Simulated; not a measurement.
The numbers below are computed, except where a source is named.
All-electron atom: Am13+ in [Hg] 6p2 (the NIST ground configuration). Level of theory: Dirac Kohn-Sham, PBE, spin-unpolarised, spherical densities, finite nucleus; open shells fill j = l - 1/2 first; Fermi nuclear charge, rms radius 5.9048 fm (a radial shooting solver on a logarithmic mesh with Libxc functionals).

Spin-orbit splittings of the eigenvalues, e(l+1/2) - e(l-1/2), with zeta = 2 splitting/(2l+1) and mean radii in bohr:

shell  occ.  splitting (eV)  zeta (eV)  <r> j=l-1/2  <r> j=l+1/2
2p        6            4494       2996      0.04333      0.05398
3p        6            1044      696.2       0.1314       0.1505
3d       10           208.0      83.20       0.1295       0.1351
4p        6           277.3      184.8       0.3013       0.3384
4d       10           50.52      20.21       0.3336       0.3446
4f       14           13.58      3.879       0.3302       0.3355
5p        6           70.52      47.01       0.6415       0.7144
5d       10           11.18      4.473       0.7756       0.7980
5f        0           2.121     0.6059       0.9580       0.9694
6p        2           19.96      13.30        1.273        1.391

The run behind this took 0.17 s of wall time on one thread (processor not recorded).
